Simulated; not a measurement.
Results of a calculation; reference values are marked as such.
Rb10+, 27 electrons, occupied as [Ar] 3d9 (the NIST ground configuration). Level of theory: Dirac Kohn-Sham, LDA (Slater exchange, Perdew-Zunger correlation), spin-unpolarised, spherical densities, finite nucleus; open shells fill j = l - 1/2 first; Fermi nuclear charge, rms radius 4.2036 fm (a radial shooting solver on a logarithmic mesh with Libxc functionals).

Normalised radial functions P(r) = r R(r) (large component), r in bohr:

```
   r/bohr * 2p1/2, o 2p3/2, + 4s1/2 (the largest magnitude, 2.48, reaches the edge; | marks zero, & curves that meet)
  0.00424                             &+
 0.005477                             o&
 0.007019                             |&+
 0.009067                             |&+
  0.01162                             | &
  0.01501                             |  &
  0.01939                             |  +o*
  0.02484                             | +   o*
  0.03209                             | +      &
  0.04113                             |+          o*
  0.05312                             +               o*
  0.06862                           + |                    o*
  0.08794                          +  |                        &
   0.1136                         +   |                          &
   0.1456                         +   |                         &
    0.188                            +|                     &
   0.2429                             | +            &
   0.3113                             |     +  &
   0.4021                             |   &  +
   0.5152                             |&  +
   0.6656                          +  &
   0.8529                    +        &
    1.102                 +           &
    1.423                   +         &
    1.824                        +    &
    2.356                           + &
    3.019                             &
      3.9                             &
```

2p1/2: eigenvalue -2025.5 eV, 0 radial nodes, <r> = 0.152 bohr, 90 % of the charge inside 0.249 bohr. 2p3/2: eigenvalue -1964.8 eV, 0 radial nodes, <r> = 0.156 bohr, 90 % of the charge inside 0.255 bohr. 4s1/2 (empty): eigenvalue -183.62 eV, 3 radial nodes at r = 0.0514, 0.208, 0.597 bohr, <r> = 1.17 bohr, 90 % of the charge inside 1.66 bohr.

Time and hardware: the run behind this took 0.1 s (wall time) on one thread (processor not recorded).
